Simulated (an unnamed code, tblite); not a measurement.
Removing and adding an electron: ZnMe(CN) (C2H3NZn). Charge 0, multiplicity 1. Geometry: B3LYP-D4/def2-SVP. The unnamed code, gas phase; energy differences of separate SCF runs; the oxidised species was run as a doublet alone; the reduced species was run as a doublet alone.

Cartesian coordinates in Å:
```
Zn -0.016 0.410 0.375
C 0.039 -1.017 -0.929
H -0.962 -1.201 -1.349
H 0.397 -1.952 -0.470
H 0.717 -0.761 -1.759
C -0.071 1.832 1.674
N -0.104 2.690 2.459
```

The xTB rows come from tblite.

**Question.** Estimate orbital energies and vertical ionisation energies and electron affinities at: GFN1-xTB; GFN2-xTB; PBE-D4/def2-TZVP; PBE-D4/def2-TZVPD; r2SCAN-D4/def2-TZVP; r2SCAN-D4/def2-TZVPD; PBE0-D4/def2-TZVP; PBE0-D4/def2-TZVPD.

**Answer.** 
```tsv
level	−HOMO (eV)	vertical IE (eV)	−LUMO (eV)	vertical EA (eV)	HOMO–LUMO gap (eV)	IE − EA (eV)	remarks
GFN1-xTB	11.17	14.34	6.49	3.39	4.68	10.95	–
GFN2-xTB	10.53	14.02	6.17	2.31	4.36	11.71	–
PBE-D4/def2-TZVP	7.52	10.59	1.97	–	5.56	–	–
PBE-D4/def2-TZVPD	7.54	–	1.99	-0.06	5.55	–	HOMO above zero (-1 doublet)
r2SCAN-D4/def2-TZVP	7.80	10.69	1.73	–	6.07	–	–
r2SCAN-D4/def2-TZVPD	7.80	–	1.74	-0.09	6.07	–	HOMO above zero (-1 doublet)
PBE0-D4/def2-TZVP	8.78	10.93	1.15	–	7.63	–	–
PBE0-D4/def2-TZVPD	8.79	–	1.18	-0.16	7.61	–	HOMO above zero (-1 doublet)
```

   A HOMO above zero means that the electron is unbound at that level or that self-interaction error raises the level; the energy of removing that electron tells which. Raw xTB energy differences between charge states are shifted by several eV; the methods need an empirical correction for them. A negative affinity means that the extra electron isn't bound; its size then hangs on the basis.

Time and hardware: inputs of 7 atoms, on Intel Xeon at 2.5 GHz. PBE0-D4/def2-TZVPD single point in the unnamed code (2 runs), 4.1 to 85 s each on 4 threads. The hosts were shared, so the times are rough. The unnamed code was a development build.
